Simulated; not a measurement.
Species: Sg III. Configuration: [Rn] 5f14 6d3.25 7s0.75 (fractional occupations, a model configuration). All-electron calculation, scalar-relativistic Kohn-Sham, PBE, spin-polarised, spherical densities, finite nucleus; open shells are filled with parallel spins first (spin-orbit coupling, left out, can overturn this in heavy ions); Fermi nuclear charge, rms radius 5.97 fm (estimated from 0.836 A^(1/3) + 0.57 fm). Program: a radial shooting solver on a logarithmic mesh with Libxc functionals.

Normalised radial functions P(r) = r R(r), r in bohr:

r,6p up,5f down,7s up
0.0008851,0.0035,0.0000,0.0412
0.00103,0.0045,0.0000,0.0445
0.0012,0.0057,0.0000,0.0478
0.001408,0.0072,0.0000,0.0513
0.001639,0.0091,0.0000,0.0545
0.001923,0.0116,0.0000,0.0578
0.002239,0.0146,0.0000,0.0605
0.002627,0.0185,0.0000,0.0627
0.003059,0.0232,0.0000,0.0642
0.003561,0.0290,0.0000,0.0646
0.004179,0.0364,0.0000,0.0636
0.004865,0.0451,0.0000,0.0611
0.005709,0.0562,0.0001,0.0562
0.006646,0.0687,0.0001,0.0491
0.007737,0.0833,0.0002,0.0394
0.009079,0.1010,0.0003,0.0261
0.01057,0.1197,0.0005,0.0105
0.0124,0.1407,0.0008,-0.0087
0.01444,0.1608,0.0014,-0.0288
0.01681,0.1793,0.0023,-0.0495
0.01973,0.1944,0.0040,-0.0696
0.02297,0.2012,0.0067,-0.0846
0.02695,0.1959,0.0113,-0.0925
0.03137,0.1749,0.0184,-0.0894
0.03682,0.1321,0.0301,-0.0720
0.04286,0.0702,0.0471,-0.0411
0.0499,-0.0100,0.0724,0.0016
0.05856,-0.1057,0.1108,0.0531
0.06817,-0.1925,0.1615,0.0979
0.08,-0.2573,0.2321,0.1264
0.09313,-0.2706,0.3155,0.1231
0.1084,-0.2194,0.4112,0.0831
0.1272,-0.0931,0.5151,0.0059
0.1481,0.0754,0.6006,-0.0819
0.1738,0.2541,0.6524,-0.1558
0.2023,0.3626,0.6395,-0.1750
0.2375,0.3520,0.5365,-0.1202
0.2764,0.2018,0.3427,-0.0057
0.3218,-0.0523,0.0635,0.1297
0.3777,-0.3395,-0.2900,0.2309
0.4396,-0.5183,-0.6323,0.2342
0.5159,-0.5118,-0.9373,0.1219
0.6006,-0.2977,-1.1251,-0.0613
0.6992,0.0628,-1.1902,-0.2483
0.8206,0.4838,-1.1343,-0.3667
0.9553,0.8096,-0.9938,-0.3542
1.121,0.9956,-0.7966,-0.2039
1.305,1.0062,-0.5995,0.0323
1.519,0.8859,-0.4197,0.2993
1.783,0.6796,-0.2662,0.5449
2.076,0.4684,-0.1596,0.6938
2.436,0.2776,-0.0851,0.7351
2.836,0.1473,-0.0424,0.6702
3.327,0.0643,-0.0179,0.5275
3.874,0.0246,-0.0068,0.3685
4.51,0.0078,-0.0022,0.2252
5.292,0.0018,-0.0006,0.1137
6.161,0.0004,-0.0001,0.0495
7.23,0.0000,0.0000,0.0166
8.417,0.0000,0.0000,0.0046

6p up: eigenvalue -58.480 eV, 4 radial nodes at r = 0.0490, 0.139, 0.313, 0.683 bohr, <r> = 1.37 bohr, 90 % of the charge inside 1.97 bohr. 5f down: eigenvalue -47.022 eV, 1 radial node at r = 0.332 bohr, <r> = 0.857 bohr, 90 % of the charge inside 1.32 bohr. 7s up: eigenvalue -22.496 eV, 6 radial nodes at r = 0.0116, 0.0496, 0.129, 0.278, 0.573, 1.28 bohr, <r> = 2.64 bohr, 90 % of the charge inside 3.77 bohr.

Timing: the run behind this took 0.51 s of wall time on one thread (processor not recorded).
